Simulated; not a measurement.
Reactions of C₄H₇B, SMILES `BC=C1CC1`.

Program: an electronic-structure code. Geometries: PBE0-D4/def2-TZVP. ΔE: electronic, gas phase. CBS: MP2 limit from def2 TZ/QZ plus the TZ coupled-cluster correction, frozen cores. This one scheme is used for every species, atoms too. No spin–orbit coupling; open shells (•) take unrestricted orbitals. Spin–orbit coupling would lower the free atoms: a little for B, C. Bonds to As are less sure, by a few kJ/mol each and by 10 to 20 or more in all where they break to atoms, as the def2 sets lack core-valence functions. Scalar relativity is left out up to krypton. Each species was taken in one conformer, which may not be the lowest. Close contacts that the SMILES don't draw, and that count in the energies: H···B 1.36 Å in `B[As](C)[SiH3]`.

(1) Order these by ΔE at CCSD(T)/CBS, lowest first. (Best estimate.)
A. `BC=C1CC1` → `C=CBC=C`
B. `BC=C1CC1` + `CNBN` → `BNBNC` + `C=C1CC1`
C. `BC=C1CC1` → `C=C1CB1C`
D. `BC=C1CC1` → B• + 4 C• + 7 H•
E. `BC=C1CC1` + `C[As](C)[SiH3]` → `B[As](C)[SiH3]` + `CC=C1CC1`
F. `BC=C1CC1` + CH₄ → `CC=C1CC1` + BH₃
G. `BC=C1CC1` + H₂ → `C=C1CC1` + BH₃
H. `BC=C1CC1` + `CN([SiH3])[SiH3]` → `BN([SiH3])[SiH3]` + `CC=C1CC1`

Largest T1 diagnostic: 0.014, for B•.

## Answers

(1) H (-145.3 kJ/mol), A (-107.5 kJ/mol), B (-89.3 kJ/mol), C (-30.5 kJ/mol), E (-6.5 kJ/mol), G (+19.3 kJ/mol), F (+76.8 kJ/mol), D (+4878.4 kJ/mol).

Wall-clock times of runs on species here (2 to 13 atoms): PBE0-D4/def2-TZVP relaxation (14 runs), 0.15 to 64 s each; PBE0-D4/def2-TZVP vibrational analysis (10 runs), 0.15 s to 3.5 min each. They ran on 2 to 4 threads of various Arm Neoverse and Intel Xeon processors (where recorded). Some hosts were shared, so the times are rough. The program was a development build.
